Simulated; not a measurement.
Results of a calculation; reference values are marked as such.
Task: All-electron atom: the plutonium ion Pu40+ in [Kr] 4d9.75 4f8.25 (fractional occupations, a model configuration). Code: a radial shooting solver on a logarithmic mesh with Libxc functionals. Model: Dirac Kohn-Sham, BLYP, spin-unpolarised, spherical densities, point nucleus; open shells fill j = l - 1/2 first.

Spin-orbit splittings of the eigenvalues, e(l+1/2) - e(l-1/2), with zeta = 2 splitting/(2l+1) and mean radii in bohr:

shell  occ.  splitting (eV)  zeta (eV)  <r> j=l-1/2  <r> j=l+1/2
2p        6            4269       2846      0.04410      0.05461
3p        6           997.0      664.7       0.1332       0.1517
3d       10           200.2      80.08       0.1306       0.1361
4p        6           286.5      191.0       0.2964       0.3285
4d     9.75               ?          ?       0.3195       0.3284
4f     8.25           15.92      4.550       0.3041       0.3081

Estimate the 4d splitting.

Result: 54.98 eV (zeta = 21.99 eV).

The run behind this took 0.12 s of wall time on one thread (processor not recorded).
